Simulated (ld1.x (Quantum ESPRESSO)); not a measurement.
**Ranking TM semilocal potentials for Rn**

All share these settings but for the change named:

```
Element                 : Rn (Z = 86)
Generator               : ld1.x (Quantum ESPRESSO) 7.5
Type                    : norm-conserving Troullier–Martins (semilocal form)
Functional              : LDA (PZ)
Relativity              : scalar-relativistic
Frozen core             : [Xe] 4f14
Valence charge          : 18
Reference configuration : 5d10 6s2 6p6
Partial waves           : 6s (bound): rc 1.30 bohr; 5d (bound): rc 1.35 bohr; 6p (bound): rc 1.65 bohr
Local potential         : the p channel
Core correction         : a·sin(br)/r model core inside 0.75 bohr
```

Test errors are all-electron minus pseudo excitation energies from the reference, over 5d10 6s2 6p5; 5d10 6s2 6p4; 5d10 6s2 6p3; 5d9 6s2 6p6; 5d10 6s2 6p2; 5d10 6s1 6p6; 5d10 6s2 6p5.5. None of these files shows a bound ghost.

The base gives 172.1 meV.

Of 8 variants that were run, those that failed, showed a ghost or another fault, or gave nearly equal values are left out.

A variant can come out equal or close to the base, since the largest error may sit in a test that the change hardly touches while other tests move.

Problem. Rank these variants by their largest absolute test error, smallest first.
A. core correction a·sin(br)/r model core inside 1.28 bohr
B. wave 5d (bound): rc 1.35 bohr becomes 5d (bound): rc 1.06 bohr
C. wave 6p (bound): rc 1.65 bohr becomes 6p (bound): rc 1.82 bohr

Solution. C (34.5 meV), B (172.1 meV), A (197.3 meV).

Timing: 4 timed runs behind this needed 2.1 s of wall time each, on one thread (processor not recorded).
